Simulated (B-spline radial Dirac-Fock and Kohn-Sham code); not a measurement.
# Neutral radium: differential elastic cross section for electrons at 109 keV

The computed values come from a radial atomic solver: relativistic (Dirac) partial waves in the static field of the Dirac-Fock atom with Furness-McCarthy exchange, without polarisation or absorption potentials.

```
θ (°)  dσ/dΩ (a₀²/sr)  Sherman function
    0            1920             0.000
  0.5             628             0.000
    1             197             0.000
    2            39.4             0.000
    4            5.48             0.000
    8           0.605             0.000
   12           0.158             0.001
   16          0.0578             0.004
   24          0.0138             0.016
   32         0.00509             0.032
   45         0.00165             0.036
   60        0.000711            -0.030
   75        0.000396            -0.156
   90        0.000254            -0.299
  105        0.000180            -0.417
  120        0.000138            -0.475
  135        0.000114            -0.455
  150        9.98e-05            -0.356
  165        9.24e-05            -0.195
  180        9.02e-05             0.000
```

The total elastic cross section is 1.03 a₀², the first transport cross section 0.00550 a₀² and the second, weighted with (3/2) sin²θ, 0.0119 a₀². The mean deflection is ⟨1 − cos θ⟩ = 0.00533, and 0.091 % of the collisions scatter beyond 90°.

Phase shifts modulo π (rad) for κ = −1 to −5: 1.347, 0.124, -0.473, -0.857, -1.134.
